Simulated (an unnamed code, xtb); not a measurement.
One start, two levels: SbTe3, start arrangement: rhombus, atoms in the order Sb-Te-Te-Te.

```xyz
4

Sb    -1.3277     0.2409     0.3662
Te    -0.1284     1.7898    -1.6428
Te     1.3277    -0.2409    -0.3662
Te     0.1284    -1.7898     1.6428
```
Charge 0, spin multiplicity 2.

With GFN2-xTB in xtb the first stationary point (very flat minimum (lowest mode 13 cm⁻¹; its symmetry is not resolved)) lies 20.6 kcal/mol below the start; the atoms rearrange to a network that is planar, 4 bonds (1 Sb with 2 neighbours, 3 Te with 2 neighbours), SMILES [Sb]1[Te][Te][Te]1; point group C2v.

What does PBE0-D3(BJ)/def2-TZVP with def2 ECPs, unrestricted in the unnamed code give from the same start?

The same connectivity: the first stationary point (not proven a minimum (small imaginary modes left: 12i cm⁻¹)) lies 27.8 kcal/mol below the start; the atoms rearrange to a network that is planar, 4 bonds (1 Sb with 2 neighbours, 3 Te with 2 neighbours), SMILES [Sb]1[Te][Te][Te]1; point group C2v.
Distances (Å): Sb1–Te2 2.762, Sb1–Te4 2.762, Te2–Te3 2.737, Te3–Te4 2.737; angles (°): Te2–Sb1–Te4 89.8, Sb1–Te2–Te3 89.6, Te2–Te3–Te4 90.9, Sb1–Te4–Te3 89.6. Spin–orbit coupling is left out, which matters for heavy atoms. The multiplicity was held at 2; other spin states were not compared, and one may lie lower.
GFN2-xTB: This xTB method has no spin polarisation; the multiplicity only sets the occupations.
PBE0-D3(BJ): <S²> = 0.75. Bonds are judged by distance (1.2 times the sum of covalent radii, 1.32 for bridging hydrogen, 1.5 where pieces are held stiffly; atoms across a flat four-ring of two O, N, S or halogen bridges, and doubly bridged s-block atoms, are not joined).
